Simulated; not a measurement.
The radon ion Rn+, 85 electrons, occupied as [Xe] 4f14 5d10 6s1 6p6 (not the ground configuration).

All-electron calculation, Dirac Kohn-Sham, PBEsol, spin-unpolarised, spherical densities, point nucleus. Program: a radial shooting solver on a logarithmic mesh with Libxc functionals.

Energy parts (eV):
part                       energy
total                  -642576.96
kinetic                 762727.61
electron-nucleus      -1637760.73
Hartree                 243827.03
exchange-correlation    -11370.88

Orbitals (lengths in bohr, moments of r in powers of bohr; r(max) is where P^2 peaks):
orbital,occ.,eigenvalue (eV),r(max),<1/r>
1s1/2,2,-98433.96,0.009116,109.5
2s1/2,2,-17915.71,0.05363,27.29
2p1/2,2,-17234.41,0.03889,27.21
2p3/2,4,-14484.14,0.04708,21.08
3s1/2,2,-4401.074,0.1510,9.979
3p1/2,2,-4092.865,0.1404,9.882
3p3/2,4,-3470.849,0.1568,8.271
3d3/2,4,-2971.991,0.1212,8.174
3d5/2,6,-2841.787,0.1257,7.829
4s1/2,2,-1057.039,0.3380,4.257
4p1/2,2,-921.4115,0.3348,4.146
4p3/2,4,-764.9596,0.3675,3.589
4d3/2,4,-545.9222,0.3570,3.400
4d5/2,6,-516.7860,0.3667,3.279
4f5/2,6,-230.7694,0.3185,2.975
4f7/2,8,-223.7276,0.3229,2.929
5s1/2,2,-211.8277,0.7204,1.824
5p1/2,2,-162.6775,0.7487,1.707
5p3/2,4,-129.8547,0.8227,1.503
5d3/2,4,-59.5015,0.9202,1.252
5d5/2,6,-55.0449,0.9471,1.207
6s1/2,1,-31.6356,1.634,0.7155
6p1/2,2,-19.6795,1.846,0.6083
6p3/2,4,-15.5531,2.076,0.5304

The highest occupied level is 6p3/2 at -15.553 eV. Summed over all electrons, <r^2> = 66.01 bohr^2, which gives a Langevin (diamagnetic) susceptibility term of -52.3 x 10^-6 cm^3/mol.

The run behind this needed 0.15 s on one thread (processor not recorded).
